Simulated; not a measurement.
Results of a calculation; reference values are marked as such.
All-electron atom: the radon ion Rn4+ in [Hg] 6p2 (the NIST ground configuration).

Level of theory: scalar-relativistic Kohn-Sham, PBE, spin-unpolarised, spherical densities, point nucleus (a radial shooting solver on a logarithmic mesh with Libxc functionals).

Energy parts (eV):
part                       energy
total                  -640906.24
kinetic                 735602.23
electron-nucleus      -1605069.04
Hartree                 239938.90
exchange-correlation    -11378.33

Orbitals (lengths in bohr, moments of r in powers of bohr; <r^-3> diverges for s and p1/2):
orbital  occ.  eigenvalue (eV)  <r^-3>
1s          2        -98697.31       -
2s          2        -18008.20       -
2p          6        -15269.57   35870
3s          2        -4449.745       -
3p          6        -3675.725    8476
3d         10        -2936.079   995.1
4s          2        -1094.309       -
4p          6        -840.9921    2143
4d         10        -563.2730   225.5
4f         14        -260.5959   48.00
5s          2        -245.2634       -
5p          6        -171.2990   447.2
5d         10         -89.4215   35.05
6s          2         -61.9154       -
6p          2         -44.7159   72.26

The highest occupied level is 6p at -44.716 eV. For comparison, the ionisation energy in NIST's Atomic Spectra Database is 53 eV (theoretical). In exact Kohn-Sham theory the highest level is minus the ionisation energy, but local and semilocal functionals leave it too shallow, through self-interaction and a potential that decays too fast; potentials with the right tail come closer.

Beside tabulated values, note that spin-unpolarised runs miss the spin-polarisation part of the exchange energy of open shells, and scalar-relativistic runs lack spin-orbit coupling.

Time and hardware: the calculation behind this took 0.24 s on one thread (processor not recorded).
